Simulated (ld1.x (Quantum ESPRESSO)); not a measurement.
Transferability test, PAW potential for dysprosium (Dy)

dysprosium (Dy), PAW, made with ld1.x (Quantum ESPRESSO) 7.5 (LDA (PZ), scalar-relativistic). Core [Kr] 4d10, reference 4f10 5s2 5p6 5d0 6s1.75 6p0 (charge +0.25). Waves: 5s (bound): rcut 2.10, rcutus 2.45 bohr; 6s (bound): rcut 2.10, rcutus 2.45 bohr; 5p (bound): rcut 2.05, rcutus 2.60 bohr; 6p (bound, empty): rcut 2.05, rcutus 2.60 bohr; 5d (bound, empty): rcut 2.45, rcutus 3.40 bohr; 5d channel at 3.95 Ry: rcut 2.45, rcutus 3.40 bohr; 4f (bound): rcut 1.05, rcutus 1.45 bohr; 4f channel at -0.05 Ry: rcut 1.05, rcutus 1.45 bohr. Local part: all-electron potential smoothed inside 1.65 bohr (lloc = -1). Core correction: Bessel-smoothed model core inside 1.25 bohr. Augmentation charge: BG, radius 1.20 bohr.

Energies are relative to the spin-unpolarised reference configuration 4f10 5s2 5p6 5d0 6s1.75 6p0; without spin polarisation the order of configurations can differ from experiment. Not all tests gave a result: test run stopped at test 5 of 9 (negative rho). The frozen-core shift is the all-electron ΔE with the core orbitals held at their reference shape minus the fully relaxed ΔE.

Its overlap operator is not positive definite in a basis up to 400 Ry (lowest eigenvalue p -0.31), so the file is unfit for use: the generalised eigenproblem breaks down once the basis is large enough, and its test numbers describe a broken file.

| valence configuration | charge | ΔE all-electron (eV) | error AE − PS (meV) | frozen-core shift (meV) |
| --- | --- | --- | --- | --- |
| 4f10 5s2 5p6 5d0 6s2 6p0 | 0 | -1.128 | -0.1 | -0.6 |
| 4f10 5s2 5p6 5d0 6s1 6p0 | +1 | 5.324 | -15 | +2.6 |
| 4f10 5s2 5p6 5d0 6s0 6p0 | +2 | 17.200 | -162 | n/a |
| 4f10 5s2 5p6 5d0 6s1.5 6p0 | +0.5 | 1.444 | -1.5 | n/a |

Levels in the configuration 4f10 5s2 5p6 5d0 6s1 6p0:

| level | all-electron (eV) | pseudo (eV) |
| --- | --- | --- |
| 4f | -9.833 | -9.614 |
| 5s | -55.643 | -55.564 |
| 5p | -32.031 | -31.928 |
| 6s | -9.119 | -9.163 |

A variational frozen-core shift is positive and of second order in the change. This column holds negative values, so the frozen-core run of ld1.x carries numerical noise or an error of first order here, and the column gives no more than the rough size of the effect.

The ghost test of this file was not conclusive.

Time and hardware: the run behind this took 3.9 s of wall time on one thread (processor not recorded).
